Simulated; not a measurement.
Values are calculated unless marked as measured or tabulated.
Q: The table gives one normalised radial function P(r) = r R(r) of Es3+ in [Hg] 5f11 6p5 (r in bohr). Code: a radial shooting solver on a logarithmic mesh with Libxc functionals. Model: scalar-relativistic Kohn-Sham, BLYP, spin-unpolarised, spherical densities, point nucleus.

| r | P |
|---|---|
| 0.001889 | 0.2690 |
| 0.002934 | 0.3133 |
| 0.004555 | 0.3285 |
| 0.007073 | 0.2769 |
| 0.01098 | 0.1138 |
| 0.01692 | -0.1632 |
| 0.02627 | -0.4422 |
| 0.04078 | -0.3959 |
| 0.06332 | 0.2021 |
| 0.09832 | 0.6819 |
| 0.1527 | -0.1309 |
| 0.2352 | -0.9566 |
| 0.3651 | 0.4723 |
| 0.5669 | 1.6130 |
| 0.8803 | 0.7004 |
| 1.367 | 0.0732 |
| 2.105 | 0.0015 |
| 3.269 | 0.0000 |
| 5.076 | 0.0000 |

Which n and l does it have? It may be an empty orbital.

A: n = 5, l = 0: the number of nodes gives n - l - 1 = 4, the rise at small r (about r^(l+1), flatter next to the nucleus through relativity) gives l, and the extent must fit the shell. The curve is that of 5s. 5s: eigenvalue -447.25 eV, 4 radial nodes at r = 0.0134, 0.0562, 0.146, 0.330 bohr, <r> = 0.577 bohr, 90 % of the charge inside 0.813 bohr.

Run time: the calculation behind this took 0.27 s of wall time on one thread (processor not recorded).
